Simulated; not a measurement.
Born–Oppenheimer molecular dynamics of ClH5OSi2 (9 atoms, charge 0, multiplicity 1). It starts from a relaxed structure.

Level of theory: RKS PBE-D4/6-31G* in the program.

| Quantity | Value |
| --- | --- |
| ensemble | NVE (velocity Verlet) |
| time step | 0.5 fs |
| steps asked | 150 |
| starting velocities drawn for | 2000 K |
| seed | 872803 |

Frames 5 fs apart, positions in Å, forces in eV/Å.

Velocities at 15 fs (Å/ps):

```
Si 4.43 -0.98 -3.07
Cl -5.52 -8.29 0.15
H 6.40 10.30 -7.00
H -12.00 41.11 -44.55
O 4.39 12.70 -10.82
Si 0.43 0.92 11.87
H -28.47 37.66 -36.09
H -4.83 11.24 8.72
H 27.90 -8.65 0.05
```

```xyz
9
Properties=species:S:1:pos:R:3:forces:R:3 time_fs=15 energy_less_start_eV=0.681 T=1248
Si 0.073 0.036 0.073 1.79 0.88 -2.66
Cl 0.150 0.461 1.946 0.04 1.13 3.77
H 1.467 -0.137 -0.386 0.33 0.48 -0.31
H -0.669 1.096 -0.617 -0.41 0.25 -0.35
O -0.451 -1.447 -0.098 -0.60 -1.87 -1.48
Si -1.601 -2.419 0.515 -0.80 -0.65 2.00
H -1.240 -2.462 2.014 -0.58 0.04 -0.50
H -2.970 -1.903 0.198 -0.06 0.11 0.11
H -1.587 -3.838 0.127 0.28 -0.37 -0.57
9
Properties=species:S:1:pos:R:3:forces:R:3 time_fs=20 energy_less_start_eV=0.769 T=1155
Si 0.101 0.041 0.044 1.24 3.68 -3.30
Cl 0.122 0.423 1.959 -0.01 0.95 2.85
H 1.524 -0.032 -0.446 -0.14 0.31 0.04
H -0.700 1.223 -0.795 0.76 -1.37 1.07
O -0.439 -1.405 -0.161 -2.08 -3.93 -0.55
Si -1.602 -2.416 0.574 -0.22 -0.03 -2.55
H -1.404 -2.276 1.946 0.27 -0.07 2.30
H -2.978 -1.855 0.252 0.26 -0.32 -0.04
H -1.427 -3.870 0.088 -0.07 0.78 0.19
9
Properties=species:S:1:pos:R:3:forces:R:3 time_fs=25 energy_less_start_eV=0.417 T=1540
Si 0.140 0.073 -0.012 1.12 0.02 -0.60
Cl 0.095 0.392 1.991 0.07 0.62 1.03
H 1.560 0.141 -0.499 -0.08 -0.09 0.18
H -0.591 1.082 -0.763 -0.61 0.61 -0.17
O -0.455 -1.417 -0.232 -1.17 -1.72 0.37
Si -1.604 -2.412 0.620 1.08 1.66 0.77
H -1.530 -2.131 2.218 0.17 -0.70 -1.60
H -2.947 -1.870 0.295 -0.35 -0.23 -0.26
H -1.278 -3.762 0.078 -0.23 -0.17 0.29
9
Properties=species:S:1:pos:R:3:forces:R:3 time_fs=30 energy_less_start_eV=0.479 T=1472
Si 0.188 0.106 -0.072 -0.85 -2.07 0.95
Cl 0.068 0.365 2.030 0.23 0.38 -0.51
H 1.587 0.297 -0.517 0.29 -0.32 0.04
H -0.626 1.077 -0.769 -0.61 0.76 -0.29
O -0.488 -1.455 -0.298 0.30 1.01 0.87
Si -1.599 -2.395 0.669 0.54 1.76 -0.28
H -1.609 -2.132 2.206 0.39 -0.44 -0.91
H -2.978 -1.946 0.283 -0.07 -0.27 -0.14
H -1.179 -3.692 0.133 -0.22 -0.79 0.27
9
Properties=species:S:1:pos:R:3:forces:R:3 time_fs=35 energy_less_start_eV=1.053 T=841
Si 0.229 0.123 -0.125 -3.14 -0.86 0.63
Cl 0.043 0.340 2.066 0.38 0.23 -1.42
H 1.660 0.377 -0.522 -0.21 -0.44 0.05
H -0.779 1.231 -0.837 1.31 -1.22 0.86
O -0.518 -1.479 -0.351 1.02 2.15 1.06
Si -1.588 -2.365 0.711 0.22 -0.61 -4.44
H -1.600 -2.218 2.082 0.38 0.44 2.62
H -3.020 -2.082 0.242 0.48 -0.11 0.15
H -1.141 -3.766 0.260 -0.43 0.42 0.49
9
Properties=species:S:1:pos:R:3:forces:R:3 time_fs=40 energy_less_start_eV=1.039 T=854
Si 0.245 0.131 -0.172 -2.02 -2.36 2.30
Cl 0.020 0.318 2.092 0.51 0.27 -1.92
H 1.694 0.356 -0.518 -0.26 -0.41 -0.03
H -0.674 1.150 -0.734 0.08 0.20 -0.17
O -0.533 -1.473 -0.389 0.91 2.04 1.11
Si -1.574 -2.338 0.726 0.89 -0.53 0.27
H -1.506 -2.229 2.329 0.02 0.33 -1.61
H -2.976 -2.236 0.229 -0.16 0.35 0.08
H -1.190 -3.775 0.488 0.04 0.12 -0.04
9
Properties=species:S:1:pos:R:3:forces:R:3 time_fs=45 energy_less_start_eV=1.130 T=753
Si 0.244 0.118 -0.199 -1.31 -3.08 3.25
Cl 0.000 0.297 2.106 0.61 0.36 -2.05
H 1.679 0.238 -0.521 0.23 -0.23 -0.16
H -0.583 1.157 -0.684 -0.79 1.22 -0.74
O -0.535 -1.437 -0.410 0.40 1.19 1.13
Si -1.554 -2.315 0.739 0.84 -0.14 0.33
H -1.405 -2.155 2.299 -0.23 0.48 -1.29
H -2.955 -2.314 0.235 -0.17 0.50 0.04
H -1.232 -3.762 0.710 0.42 -0.31 -0.49
9
Properties=species:S:1:pos:R:3:forces:R:3 time_fs=50 energy_less_start_eV=1.162 T=721
Si 0.232 0.082 -0.199 -1.75 0.94 1.83
Cl -0.015 0.278 2.105 0.72 0.51 -1.94
H 1.694 0.066 -0.556 -0.26 0.00 0.03
H -0.625 1.371 -0.775 1.12 -1.54 0.54
O -0.532 -1.383 -0.414 -0.52 -0.48 0.92
Si -1.527 -2.295 0.750 -0.02 -1.26 -3.40
H -1.341 -1.954 2.066 0.11 1.01 2.44
H -2.964 -2.279 0.254 0.38 0.31 0.14
H -1.187 -3.790 0.820 0.20 0.52 -0.56
9
Properties=species:S:1:pos:R:3:forces:R:3 time_fs=55 energy_less_start_eV=0.945 T=957
Si 0.207 0.051 -0.183 0.84 1.65 2.13
Cl -0.025 0.264 2.092 1.04 1.06 -1.71
H 1.658 -0.105 -0.585 -0.29 0.25 0.22
H -0.449 1.286 -0.765 0.13 -0.34 0.12
O -0.537 -1.338 -0.405 -1.76 -2.58 0.42
Si -1.499 -2.282 0.742 0.63 1.07 0.65
H -1.287 -1.599 2.157 -0.56 -1.18 -1.35
H -2.909 -2.173 0.296 -0.21 -0.03 -0.16
H -1.089 -3.723 0.802 0.17 0.10 -0.31
9
Properties=species:S:1:pos:R:3:forces:R:3 time_fs=60 energy_less_start_eV=1.039 T=854
Si 0.188 0.032 -0.147 1.96 0.20 2.76
Cl -0.028 0.256 2.067 1.10 1.26 -1.37
H 1.576 -0.222 -0.567 0.58 0.22 0.18
H -0.269 1.197 -0.766 -1.02 1.77 -0.81
O -0.566 -1.329 -0.390 -1.74 -2.52 -0.29
Si -1.466 -2.261 0.735 -0.49 1.26 0.13
H -1.345 -1.474 2.042 -0.34 -1.34 -0.44
H -2.887 -2.075 0.309 -0.12 -0.44 -0.14
H -0.951 -3.639 0.710 0.07 -0.42 -0.02
9
Properties=species:S:1:pos:R:3:forces:R:3 time_fs=65 energy_less_start_eV=1.079 T=811
Si 0.185 0.018 -0.091 0.73 2.19 -0.15
Cl -0.024 0.257 2.033 0.79 0.98 -0.77
H 1.597 -0.283 -0.501 0.03 0.28 0.29
H -0.273 1.378 -0.880 0.22 -1.56 1.01
O -0.620 -1.354 -0.379 0.26 0.38 -1.32
Si -1.438 -2.235 0.726 -1.87 -2.56 -2.21
H -1.478 -1.590 1.927 0.07 0.59 2.85
H -2.890 -2.079 0.288 0.23 -0.64 -0.03
H -0.809 -3.622 0.617 -0.46 0.35 0.33
9
Properties=species:S:1:pos:R:3:forces:R:3 time_fs=70 energy_less_start_eV=0.878 T=1032
Si 0.188 0.020 -0.035 0.71 0.06 -0.98
Cl -0.015 0.264 1.994 0.50 0.95 0.36
H 1.633 -0.279 -0.371 -0.27 0.19 0.18
H -0.252 1.268 -0.799 -0.07 -0.54 0.39
O -0.669 -1.373 -0.389 1.93 2.97 -1.95
Si -1.427 -2.225 0.707 -2.88 -2.16 3.36
H -1.590 -1.681 2.241 0.36 -0.89 -1.70
H -2.855 -2.226 0.258 -0.13 -0.34 -0.03
H -0.758 -3.555 0.594 -0.16 -0.24 0.37
```

Of the whole run (75 fs, mean temperature of the second half 861 K): The conserved energy stayed within 0.51 meV per atom of its start (net change 0.24 meV per atom), so the integration is sound. Over the second half the temperature averaged 0.43 of the 2000 K drawn at the start: a run that starts near a minimum puts about half its kinetic energy into the potential. A run of 0.075 ps of so small a system gives no equilibrium averages.

The run took 7.7 min on 1 thread of Arm Neoverse V2, with other jobs on the host, peak memory 0.13 GiB.
